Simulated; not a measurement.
Reactions of ClH3SiZn (`[SiH3][Zn][Cl]`).

Program: an electronic-structure code. Geometries: PBE0-D4/def2-TZVP. ΔE: electronic, gas phase. CBS: MP2 limit from def2 TZ/QZ plus the TZ coupled-cluster correction, frozen cores. This one scheme is used for every species. Functionals use def2-TZVPP. For Br, Ga outer-core shells are correlated without core-valence functions, which leaves a few kJ/mol of doubt a bond. Scalar relativity is left out up to krypton. Each species was taken in one conformer, which may not be the lowest.

```
                                                                     reaction  ωB97M-V (kcal/mol)  PBE0-D4 (kcal/mol)  B2PLYP (kcal/mol)
                                `[SiH3][Zn][Cl]` + H–F → `[F][Zn][Cl]` + SiH₄                -5.1                -2.0               -6.9
`[SiH3][Zn][Cl]` + `F[CH2][GaH][SH]` → `[SiH3][CH2][GaH][SH]` + `[F][Zn][Cl]`               -32.0               -30.3              -32.9
                               `[SiH3][Zn][Cl]` + HBr → `[Cl][Zn][Br]` + SiH₄               -24.5               -23.0              -25.3
                `[SiH3][Zn][Cl]` + `CB[SiH2]O` → `O[SiH2][Zn][SiH3]` + `CBCl`                 3.7                 3.2                4.0
```

(1) Give the CCSD(T)/CBS values in the same order. (Estimate.)

Largest T1 diagnostic: 0.016, for `[F][Zn][Cl]`.

## Answers

(1) Computed: -6.2, -36.9, -26.5, 5.5 kcal/mol.

Wall times of runs on species here (2 to 11 atoms): PBE0-D4/def2-TZVPP single point (11 runs), 0.15 to 3.6 s each; PBE0-D4/def2-TZVP vibrational analysis (8 runs), 1.2 s to 2.7 min each. They ran on 2 to 4 threads of various AMD EPYC, Arm Neoverse and Intel Xeon processors (where recorded). Some hosts were shared, so the times are rough. The program was a development build.
